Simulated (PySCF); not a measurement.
Computed with PySCF 2.14.0 with B3LYP-D3(BJ)/def2-TZVP // PBE0-D4/def2-TZVP. All species are isolated molecules in the gas phase. One relaxed conformer stands for a flexible species; it need not be the lowest. B3LYP has the VWN-RPA correlation part, as in Gaussian. Delta-SCF ions had no search for a lower state. 

Reference species (SMILES): `N(C)=C=C` (neutral, multiplicity 1).

The vertical ionisation energy (Delta-SCF) comes out as 8.86 eV and the HOMO–LUMO gap comes out as 6.32 eV.

Changed species: `C(#C)CN`.

What does the change do to the vertical ionisation energy (Delta-SCF) and HOMO–LUMO gap?

the vertical ionisation energy (Delta-SCF) rises by 0.69 eV, to 9.55 eV; the HOMO–LUMO gap goes up by 1.06 eV, to 7.38 eV.
